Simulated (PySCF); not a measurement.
Dipole moment (D) of eight silicon and germanium compounds: PBE beside r2SCAN, computed with PySCF for isolated molecules in the bases named; differences from unrounded values. The eight are the first of their class met in an unordered collection, after screening for sound electronic states; none was chosen by its value, except that the dipole had to exceed 0.05 D. Each molecule has one DFT geometry for both levels.

```json
[
 {"molecule": "C2H9FSi2, SMILES C[Si@@H]([SiH2]C)F", "basis": "def2-TZVP", "r2SCAN": "2.42", "PBE": "2.37", "difference": "-0.04"},
 {"molecule": "CH6BClGeO, SMILES CO[B](Cl)[GeH3]", "basis": "def2-TZVP", "r2SCAN": "2.45", "PBE": "2.38", "difference": "-0.07"},
 {"molecule": "H7NOSi2, SMILES N[SiH2]O[SiH3]", "basis": "def2-TZVP", "r2SCAN": "1.66", "PBE": "1.67", "difference": "0.00"},
 {"molecule": "Si(F)2(H)(nPr) (C₃H₈F₂Si), SMILES F[SiH](CCC)F", "basis": "def2-TZVP", "r2SCAN": "2.48", "PBE": "2.44", "difference": "-0.05"},
 {"molecule": "C₂H₄ClNSi, SMILES N#CC[SiH2]Cl", "basis": "def2-TZVP", "r2SCAN": "4.38", "PBE": "4.24", "difference": "-0.14"},
 {"molecule": "CH5ClF2Si2, SMILES FC[Si@H](F)[SiH2]Cl", "basis": "def2-TZVP", "r2SCAN": "1.24", "PBE": "1.18", "difference": "-0.06"},
 {"molecule": "CH5ClGeO3, SMILES [OH][Ge]([OH])([Cl])[O]C", "basis": "def2-TZVP", "r2SCAN": "2.13", "PBE": "2.06", "difference": "-0.06"},
 {"molecule": "Si(CCH)(F)2(Me) (C3H4F2Si), SMILES C[Si](F)(F)C#C", "basis": "def2-TZVP", "r2SCAN": "2.59", "PBE": "2.52", "difference": "-0.08"}
]
```

PBE lies below r2SCAN in 7 and above it in 0 of the eight; the mean signed difference is -0.06 and the largest -0.14 D.
